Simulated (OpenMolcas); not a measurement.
An OpenMolcas run meant for Ac (ANO-RCC-VTZP, X2C; inactive shells 1s 2s 2p 3s 3p 3d 4s 4p 4d 4f 5s 5p 5d 6s 6p; intended active space 3 electrons in 6 orbitals (6d 7s)). One step of its input:

```
&RASSCF
FileOrb=start.orb
Symmetry=1
Spin=4
nActEl=3 0 0
Inactive=21 22
Ras2=6 0
CIRoot=16 16 1
SDav=20
CIMx=300
Iter=89 100
PrWF=0.3
OrbListing=Nothing
MaxOrb=0
Atom
```

The run finished. Its levels beside those of a sound run (CASSCF), in cm-1 above each run's lowest level:

```tsv
Level	This run	Usual run
6d 7s2 2D 3/2	0.0	0.0
6d 7s2 2D 5/2	2154	2143
6d2 7s 4F 3/2	7060	7056
6d2 7s 4F 5/2	7925	7863
6d2 7s 4F 7/2	9054	8991
6d2 7s 4F 9/2	10386	10375
6d2 7s 4P 1/2	13657	13646
6d2 7s 4P 3/2	14070	14057
6d2 7s 4P 5/2	14542	14507
6d2 7s 2D 3/2 [59 %]	17203	17182
6d2 7s 2P 1/2	17767	17753
6d2 7s 2G 7/2	18642	18279
6d2 7s 2G 9/2	18843	18829
6d2 7s 2P 3/2 [61 %]	19755	19742
```

Which setting is unsound, and how much does it matter here?

CIRoot is one short, so the average cuts through a term and the orbitals lose spherical symmetry. Against the sound run the excited levels shown move by 49 cm-1 on average and by 360 cm-1 at most.

Some high roots are left out of the spin-orbit mixing, which shifts the levels that they would mix with. Without dynamic correlation excited terms often stand tens of per cent too high (terms of higher spin than the ground term too low), and those without a measured partner can miss by more than the paired ones. Configurations are named by rounded mean occupations; where the s occupation lies near a half they are strongly mixed, a name can repeat and a true partner stay unpaired. A single d shell beside an s shell can misplace configurations of different d count against each other. Levels of configurations outside the active space are missing.

A share in square brackets marks a mixed level and gives the weight of the term that names it, the lowest over the columns.

Cost: of two timed runs behind this, the shorter took 35 s of wall time and the longer 36 s, on one thread (processor not recorded). Launch command: `OMP_NUM_THREADS=1 MOLCAS_MEM=2252 MOLCAS_PROJECT=a pymolcas a.inp > a.log`.
